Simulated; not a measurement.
Values are calculated unless marked as measured or tabulated.
The samarium ion Sm3+, configuration [Xe] 4f5. Code: a radial shooting solver on a logarithmic mesh with Libxc functionals. Model: Dirac Kohn-Sham, PBEsol, spin-unpolarised, spherical densities, point nucleus; open shells fill j = l - 1/2 first.

Normalised radial functions P(r) = r R(r) (large component), r in bohr:

r	4d5/2	5s1/2
0.001074	0.0000	0.0433
0.00141	0.0000	0.0540
0.001866	0.0000	0.0671
0.002468	0.0001	0.0826
0.003266	0.0002	0.1001
0.004287	0.0003	0.1184
0.005672	0.0008	0.1370
0.007505	0.0017	0.1523
0.00993	0.0037	0.1594
0.01303	0.0077	0.1522
0.01725	0.0163	0.1220
0.02282	0.0335	0.0617
0.02995	0.0654	-0.0271
0.03963	0.1242	-0.1368
0.05244	0.2229	-0.2299
0.06938	0.3703	-0.2491
0.09107	0.5501	-0.1454
0.1205	0.7204	0.0828
0.1594	0.7660	0.3160
0.2109	0.5507	0.3460
0.2769	0.0352	0.0632
0.3664	-0.6730	-0.3768
0.4847	-1.2290	-0.5382
0.6414	-1.3354	-0.1510
0.8419	-1.0231	0.5126
1.114	-0.5575	0.9710
1.474	-0.2116	0.9312
1.935	-0.0548	0.5784
2.56	-0.0080	0.2272
3.387	-0.0006	0.0535
4.481	0.0000	0.0066

4d5/2: eigenvalue -157.51 eV, 1 radial node at r = 0.281 bohr, <r> = 0.672 bohr, 90 % of the charge inside 1.01 bohr. 5s1/2: eigenvalue -70.986 eV, 4 radial nodes at r = 0.0278, 0.110, 0.288, 0.684 bohr, <r> = 1.38 bohr, 90 % of the charge inside 1.98 bohr.

The run behind this took 0.17 s of wall time on one thread (processor not recorded).
